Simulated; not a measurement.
`BB(C)[SiH2]F` + `BO` → `BO[SiH2]F` + `BBC`  (cleavage of the Si–B bond)

Program: an electronic-structure code. Geometries: PBE0-D4/def2-TZVP. ΔE: electronic, gas phase. CCSD(T)/CBS is the MP2 limit (def2-TZVPP, def2-QZVPP) plus CCSD(T) − MP2 in def2-TZVPP, frozen cores. This one scheme is used for every species. DFT in def2-TZVPP. One conformer a species, not always the lowest.

CCSD(T)/CBS gives -112.3 kJ/mol.

Q: Another level gave -101.8 kJ/mol. Which?
A. B2PLYP/def2-TZVPP
B. PBE0-D4/def2-TZVPP
C. PBE-D4/def2-TZVPP
D. r2SCAN/def2-TZVPP

A: D. r2SCAN -101.8, PBE0-D4 -92.1, PBE-D4 -79.8, B2PLYP -115.2 kJ/mol.

Largest T1 diagnostic among the species: 0.014.

From PBE to PBE0 (25 % exact exchange), in def2-TZVPP and without D4, ΔE moves by −12.1 kJ/mol. In def2-TZVPP, CCSD(T) changes the Hartree–Fock value by +34.2 kJ/mol (the triples alone add +5.0 kJ/mol) and MP2 changes it by +27.8 kJ/mol. The D4 term adds +4.3 kJ/mol with B3LYP and +2.6 kJ/mol with PBE0; it sums over pairs of atoms, weighted by their polarisabilities, and B3LYP, whose exchange is more repulsive, gets the larger term.

B3LYP here is the variant with VWN-RPA as its local correlation; programs differ in this.

CCSD(T)/CBS has its own doubt, a few kJ/mol and more with outer-core shells, so smaller differences from it don't rank the levels.

Wall-clock times of runs on species here (5 to 12 atoms): PBE-D4/def2-TZVPP single point (4 runs), 0.75 to 2.5 s each on 2 to 4 threads; PBE0-D4/def2-TZVP vibrational analysis (3 runs), 13 to 83 s each on 2 threads. The processor was Arm Neoverse V1 (where recorded). Some hosts were shared with other jobs. The program was a development build.
